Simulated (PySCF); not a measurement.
A mixed set of molecules.

All values: PBE0/pcSseg-1 (PySCF) at PBE0-D3(BJ)/def2-SVP geometries, gas phase, one conformer each. The calculation is non-relativistic, for germanium too.

(1) Rank by dipole moment, lowest first.
A. `[CH:1]#[C:2][Si@@H:3]([O:4][SiH3:5])[SiH2:6][NH:7][CH3:8]` with C2–Si3–O4–Si5 -27°, C2–Si3–Si6–N7 61°, Si3–Si6–N7–C8 -62°
B. `[CH3:1][CH2:2][Si@H:3]([PH2:4])[CH2:5][Cl:6]` with C1–C2–Si3–P4 64°, C2–Si3–P4–H 168° and 74°, C2–Si3–C5–Cl6 -53°
C. `[CH3:1]/[N:2]=[CH:3]/[SiH:4]1[O:5][SiH2:6][O:7][SiH2:8][O:9]1` with N2–C3–Si4–O5 120°
D. `[BH2:1][SiH2:2][NH:3][SiH3:4]` with H–B1–Si2–N3 -176° and 5°, B1–Si2–N3–Si4 -38°
E. `[CH3:1][C:2](=[O:3])[SiH2:4][NH:5][GeH3:6]` with C1–C2–Si4–N5 6°, C2–Si4–N5–Ge6 -99°
F. `[SiH3:1][CH2:2][SiH2:3][N:4]([SiH3:5])[SiH3:6]` with Si1–C2–Si3–N4 -33°, C2–Si3–N4–Si5 -67°

(2) Rank by HOMO energy, highest first.
A. `B[SiH2]N[SiH3]`
B. `[SiH3][SiH2][SiH2][SiH3]`
C. `CC[Si@H](P)CCl`
D. `CC(=O)[SiH2][NH][GeH3]`

(3) Rank by LUMO energy, highest first.
A. `B[SiH2]N[SiH3]`
B. `CC(=O)[SiH2][NH][GeH3]`
C. `[SiH3]C[SiH2]N([SiH3])[SiH3]`
D. `[SiH3][SiH2][SiH2][SiH3]`
E. `CC[Si@H](P)CCl`

## Answers

(1) D (0.61 D), F (0.77 D), B (1.17 D), C (1.53 D), A (1.84 D), E (3.58 D).

(2) D (-6.49 eV), A (-7.31 eV), C (-7.53 eV), B (-7.82 eV).

(3) E (-0.03 eV), C (-0.17 eV), D (-0.43 eV), B (-0.97 eV), A (-2.39 eV).

All values together:

| SMILES | formula | μ (D) | HOMO (eV) | LUMO (eV) | lowest IAO charge (e) | highest IAO charge (e) | lowest Hirshfeld charge (e) | highest Hirshfeld charge (e) |
| --- | --- | --- | --- | --- | --- | --- | --- | --- |
| CC[Si@H](P)CCl | C3H10ClPSi | 1.17 | -7.53 | -0.03 | -0.530 (C) | +0.749 (Si) | -0.158 (C) | +0.303 (Si) |
| [SiH3]C[SiH2]N([SiH3])[SiH3] | CH13NSi4 | 0.77 | -7.57 | -0.17 | -1.026 (N) | +0.879 (Si) | -0.340 (N) | +0.365 (Si) |
| CC(=O)[SiH2][NH][GeH3] | C2H9GeNOSi | 3.58 | -6.49 | -0.97 | -0.908 (N) | +0.804 (Si) | -0.336 (N) | +0.358 (Ge) |
| B[SiH2]N[SiH3] | BH8NSi2 | 0.61 | -7.31 | -2.39 | -0.924 (N) | +0.732 (Si) | -0.330 (N) | +0.345 (Si) |
| C#C[Si@@H](O[SiH3])[SiH2]NC | C3H11NOSi3 | 1.84 | -6.60 | -0.88 | -0.867 (O) | +0.850 (Si) | -0.309 (O) | +0.384 (Si) |
| C/N=C/[SiH]1O[SiH2]O[SiH2]O1 | C2H9NO3Si3 | 1.53 | -7.30 | -1.01 | -0.879 (O) | +1.312 (Si) | -0.319 (O) | +0.474 (Si) |
| [SiH3][SiH2][SiH2][SiH3] | Si4H10 | 0.00 | -7.82 | -0.43 | -0.092 (H) | +0.289 (Si) | -0.072 (H) | +0.213 (Si) |

Conformers: `[CH3:1][CH2:2][Si@H:3]([PH2:4])[CH2:5][Cl:6]` with C1–C2–Si3–P4 64°, C2–Si3–P4–H 168° and 74°, C2–Si3–C5–Cl6 -53°; `[SiH3:1][CH2:2][SiH2:3][N:4]([SiH3:5])[SiH3:6]` with Si1–C2–Si3–N4 -33°, C2–Si3–N4–Si5 -67°; `[CH3:1][C:2](=[O:3])[SiH2:4][NH:5][GeH3:6]` with C1–C2–Si4–N5 6°, C2–Si4–N5–Ge6 -99°; `[BH2:1][SiH2:2][NH:3][SiH3:4]` with H–B1–Si2–N3 -176° and 5°, B1–Si2–N3–Si4 -38°; `[CH:1]#[C:2][Si@@H:3]([O:4][SiH3:5])[SiH2:6][NH:7][CH3:8]` with C2–Si3–O4–Si5 -27°, C2–Si3–Si6–N7 61°, Si3–Si6–N7–C8 -62°; `[CH3:1]/[N:2]=[CH:3]/[SiH:4]1[O:5][SiH2:6][O:7][SiH2:8][O:9]1` with N2–C3–Si4–O5 120°; `[SiH3:1][SiH2:2][SiH2:3][SiH3:4]` with Si1–Si2–Si3–Si4 -179°.

Time and hardware: 7 timed runs behind this (PBE0/pcSseg-1 NMR shielding; inputs of 12 to 19 atoms) needed 13 to 77 s of wall time each (median 28 s), on one thread of Arm Neoverse N1 or Intel Xeon at 2.5 GHz (where recorded). Some hosts were shared with other jobs, which can slow a run.
